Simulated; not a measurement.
Si(H)(I)(Me)2 (C₂H₇ISi), SMILES C[SiH](C)I.

The structure is a stationary point at B3LYP-D3(BJ)/def2-SVP. The def2 effective core potentials stand for the cores of I; spin–orbit coupling is left out.

Two levels are set side by side: PBE/def2-SVPD and CAM-B3LYP/def2-SVPD. Energy differences of separate SCF runs at the same geometry; the states with an electron removed or added have multiplicity 2 and 2. Differences are taken from unrounded values.

```json
[
 {"quantity": "vertical ionisation energy (eV)", "PBE": "9.25"},
 {"quantity": "vertical singlet–triplet gap (eV)", "PBE": "5.18"}
]
```

Problem. These are the PBE values. What does CAM-B3LYP give? (An estimate is asked for; the answer gives what the named calculation found.)

Solution. 
```tsv
quantity	CAM-B3LYP	PBE minus CAM-B3LYP
vertical ionisation energy (eV)	9.57	-0.32
vertical singlet–triplet gap (eV)	5.53	-0.36
```
